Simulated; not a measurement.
The gradient vanishes at this geometry of [SiH5]−.

```xyz
6

Si    -0.0275     0.0000     0.0370
H      0.8816     0.0000    -1.1845
H      0.6725     1.1046     0.9464
H     -1.0995     1.1045    -0.3726
H     -1.0995    -1.1045    -0.3726
H      0.6725    -1.1046     0.9464
```
Charge -1, spin multiplicity 1.

Minimum or saddle, according to PBE/def2-TZVPD, restricted?

First-order saddle, 347i cm⁻¹. Modes (cm⁻¹): 347i, 846, 846, 891, 1045, 1046, 1260, 1340, 1621, 1621, 1792, 2009. The lowest imaginary mode moves mainly H4, H5, H6, H3. Stepping along it and relaxing lowers the energy by 0.083 eV: the bonds are kept, in a shape that is trigonal bipyramidal (that point against this one: H–Si 1.54/1.63 against 1.52/1.59 Å; sorted bond angles differing by up to 37°), and the point group is then D3h (minimum).
